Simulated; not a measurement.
An input meant for Sb₃⁺ (charge 1, singlet; atoms displaced at random, 0.15 Å in each coordinate).

```yaml
crystal:
  periodic: [false, false, false]
  atoms:
    - {symbol: Sb, position_ang: [-1.202567, 0.064740, 0.944859]}
    - {symbol: Sb, position_ang: [0.438797, -1.274690, -0.655242]}
    - {symbol: Sb, position_ang: [0.938777, 1.477914, -0.273516]}
basis:
  gaussian: {orbitals: def2-SVP}
total_charge: 1
hamiltonian: {xc: {name: CCSD(T)}}
scf: {omitted_lower_state_checks: [starts]}
output: {forces: true}
```

```sh
$ dft run in.yaml --threads 4 --pin off --events-out ev --progress --plain --max-ram 3916MiB
```

It prints (some lines left out):

```
Error: YAML parse error: error: line 10 column 19: hamiltonian.xc: no functional is named "CCSD(T)"; the names, which are not case-sensitive, are SVWN5, SPW92, PBE, PBE0, PBEsol, revPBE, revPBE0, RPBE, rPW86-PBE, HSE06, wPBEh, LC-wPBE, HISS, HF, BLYP, B3LYP, B3LYP5, BHLYP, CAM-B3LYP, r2SCAN, r2SCANh, r2SCAN0, r2SCAN50, B97, wB97, wB97X, wB97X-V, B97M-V, wB97M-V, B2PLYP, B2GP-PLYP, PBE0-DH, PBE-QIDH
 8 |   gaussian: {orbitals: def2-SVP}
 9 | total_charge: 1
10 | hamiltonian: {xc: {name: CCSD(T)}}
11 | scf: {omitted_lower_state_checks: [starts]}
12 | output: {forces: true}
```

In this input the method's name isn't one that the program takes here. The input was rejected before any iteration.

Cost: the calculation behind this (3 atoms in its input) lasted 0.05 s of wall time on 4 threads of Arm Neoverse V1. The host was shared, so the time is rough. The program was a development build.
